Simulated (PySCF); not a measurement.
A PySCF script (with the pyscf-properties extension) for the NMR shieldings of `C=C[N+](C)(C)[BH2-]SC`, C5H14BNS, on a GFN2-xTB geometry:

```python
import basis_set_exchange as bse
import numpy as np
from pyscf import gto, dft
from pyscf.prop import nmr

atoms = """
C    -1.703277    0.828821    2.035794
C    -1.499047   -0.152827    1.177906
N    -0.730584   -0.105043   -0.025564
C    -1.519496   -0.642822   -1.139224
C    -0.272339    1.239290   -0.369333
B     0.589138   -1.111918    0.248442
S     1.658656   -1.066211   -1.320149
C     3.093005   -0.090997   -0.763639
H    -2.277817    0.650082    2.926886
H    -1.317506    1.825277    1.917929
H    -1.903418   -1.137483    1.363745
H    -1.886717   -1.634573   -0.885573
H    -0.875571   -0.729311   -2.013599
H    -2.365167    0.011583   -1.362087
H     0.306892    1.178676   -1.289794
H     0.368603    1.620380    0.422588
H    -1.119256    1.913373   -0.515556
H     1.171265   -0.657192    1.173269
H     0.142979   -2.195989    0.410481
H     3.553258   -0.589885    0.084204
H     2.784024    0.912925   -0.484792
H     3.791963   -0.046772   -1.592785
"""
names = dict.fromkeys(["C", "N", "B", "S", "H"], "pcSseg-1")
basis = {el: gto.basis.parse(bse.get_basis(n, elements=[el], fmt="nwchem")) for el, n in names.items()}
mol = gto.M(atom=atoms, basis=basis, charge=0, verbose=0)
mf = dft.RKS(mol, xc="PBE0")
mf.grids.level = 2
mf.grids.alignment = dft.numint.BLKSIZE   # the property module wants whole blocks of grid points
mf.conv_tol = 1e-9
mf.kernel()

calc = nmr.RKS(mf)   # GIAO
C = mf.mo_coeff
Co = C[:, mf.mo_occ > 0]
resp = mf.gen_response(singlet=True, hermi=2)
def vind(x):   # induced exchange potential for any number of trial vectors
    d = np.einsum("pi,xij,qj->xpq", C, 2 * x.reshape(-1, C.shape[1], Co.shape[1]), Co, optimize=True)
    return np.einsum("xpq,pi,qj->xij", resp(d - d.transpose(0, 2, 1)), C, Co, optimize=True).ravel()
mo1, _ = nmr.rhf.solve_mo1(calc, with_cphf=vind)
sigma = calc.kernel(mo1)
for i, s in enumerate(sigma):   # ppm
    w = np.linalg.eigvalsh((s + s.T) / 2)
    print("%2d %-2s iso %8.1f  s11 %8.1f  s22 %8.1f  s33 %8.1f" % (i, mol.atom_pure_symbol(i), w.mean(), *w))
```

Problem. What are the results?

Solution. 
```
 0 C  iso     78.4  s11    -23.0  s22     85.6  s33    172.4
 1 C  iso     31.6  s11    -81.4  s22     59.2  s33    116.9
 2 N  iso    185.6  s11    154.7  s22    192.5  s33    209.5
 3 C  iso    138.5  s11    110.9  s22    123.8  s33    180.8
 4 C  iso    144.8  s11    117.4  s22    139.6  s33    177.6
 5 B  iso    103.1  s11     85.0  s22     97.8  s33    126.6
 6 S  iso    666.8  s11    581.7  s22    643.4  s33    775.4
 7 C  iso    165.1  s11    145.7  s22    162.1  s33    187.3
 8 H  iso     26.6  s11     24.7  s22     25.0  s33     30.1
 9 H  iso     26.6  s11     23.3  s22     24.5  s33     32.2
10 H  iso     25.5  s11     23.0  s22     24.1  s33     29.4
11 H  iso     29.5  s11     25.6  s22     26.4  s33     36.3
12 H  iso     28.0  s11     22.2  s22     29.6  s33     32.1
13 H  iso     29.9  s11     25.8  s22     27.3  s33     36.8
14 H  iso     27.4  s11     21.8  s22     29.4  s33     30.9
15 H  iso     29.2  s11     24.9  s22     27.8  s33     35.0
16 H  iso     30.0  s11     26.5  s22     27.1  s33     36.2
17 H  iso     29.3  s11     24.1  s22     31.1  s33     32.6
18 H  iso     28.7  s11     23.3  s22     30.7  s33     32.0
19 H  iso     29.5  s11     24.1  s22     27.1  s33     37.4
20 H  iso     29.8  s11     23.6  s22     29.9  s33     35.9
21 H  iso     29.9  s11     24.2  s22     26.9  s33     38.6
```

These numbers come from an equivalent density-fitted implementation of the same equations, which agrees with the script to about 0.01 ppm for H and up to a few tenths of a ppm for heavy atoms, so last digits may differ.

Size and cost of the density-fitted run: 213 basis functions, 98 s wall time on 1 thread of an Intel Xeon, shared host; peak memory 1.1 GiB.
